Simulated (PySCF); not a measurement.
**Heteronuclear NMR**

Numbering as in the mapped SMILES `[CH3:1]/[CH:2]=[C:3](\[F:4])[C:5](=[O:6])[O:7][CH2:8][C:9]#[N:10]`; H(Xn) means a hydrogen on atom n.

Non-relativistic, no solvent model, single conformer, one averaged value for each set of equivalent atoms. Coordinates at the GFN2-xTB level; NMR shieldings at PBE0/pcSseg-1/GIAO; PySCF.

Problem. What are the ¹⁹F shifts?

Solution. 
```tsv
atoms	environment	σ (ppm)	δ (ppm)
F4	vinylic fluorine	312.7	-136.1
```

Shieldings were converted by a linear fit to measured shifts: ¹⁹F: δ = 146.13 − 0.903σ +14.6 on sp3 carbon (rms 6.0 ppm, 223 shifts, 7.0 ppm with the 5 outliers that the fit left out vs CFCl3, solution or neat liquid). A few per cent of atoms miss by over 2 rms, more outside the fitted compound classes.

On a 600 MHz spectrometer ¹⁹F resonates near 564.6 MHz, so 1 ppm is 564.6 Hz.

Problem. Where does ¹⁵N resonate?

Solution. 
```
atoms       environment  σ (ppm)  δ (ppm)
  N10  nitrile nitrogen    -43.9   -107.6
```

Shieldings were converted by a linear fit to measured shifts: ¹⁵N: δ = -148.07 − 0.921σ (rms 6.3 ppm, 71 shifts vs CH3NO2, solution or neat liquid). Occasional misses reach two or three times the rms, and more in compound classes unlike the fitted ones.

On a 400 MHz spectrometer ¹⁵N resonates near 40.5 MHz, so 1 ppm is 40.5 Hz.

Problem. Predict the ¹⁷O NMR data.

Solution. 
```
atoms            environment  σ (ppm)  δ (ppm)
   O6  ester carbonyl oxygen    -69.9    330.4
   O7    ester alkoxy oxygen    147.6    132.2
```

Shieldings were converted by a linear fit to measured shifts: ¹⁷O (scatter 10.7 ppm rms, 12.2 ppm with the 3 outliers that the fit left out vs liquid water, solution or neat liquid). Occasional misses reach two or three times the rms, and more in compound classes unlike the fitted ones.

On a 300 MHz spectrometer ¹⁷O resonates near 40.7 MHz, so 1 ppm is 40.7 Hz.

Timing: the PBE0/pcSseg-1 NMR shielding run behind this (16 atoms in its input) took 50 s of wall time on one thread of Arm Neoverse N1, with a peak memory of 0.86 GiB. The host was shared, so the time is rough.
